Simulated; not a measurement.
Consider the formal exchange of groups at a C–C bond: `CCC#CCC` + `ClC1BC1` → `C[C@@H]1B[C@H]1Cl` + `CC#CCC`.

Gas-phase electronic energies from the program, PBE0-D4/def2-TZVP geometries. CBS: MP2 limit from def2 TZ/QZ plus the TZ coupled-cluster correction, frozen cores. Functionals use def2-TZVPP.

```csv
level,ΔE (kJ/mol)
r2SCAN-D4,-1.2
r2SCAN,-1.1
```

(1) What does CCSD(T)/CBS give? (An estimate is asked.)

Largest T1 diagnostic among the species: 0.011.

Results:

(1) The program gave: -0.1 kJ/mol. The listed levels differ from it by -1.1, -1.0 kJ/mol.

CCSD(T)/CBS has its own doubt, a few kJ/mol and more with outer-core shells, so smaller differences from it don't rank the levels.

Wall-clock times of runs on species here: PBE0-D4/def2-TZVP vibrational analysis (3 runs), 54 s to 3.6 min each. They ran on 2 to 4 threads of various AMD EPYC and Intel Xeon processors, plus one NVIDIA H100 GPU for one of the runs. Shared hosts and GPUs; development build.
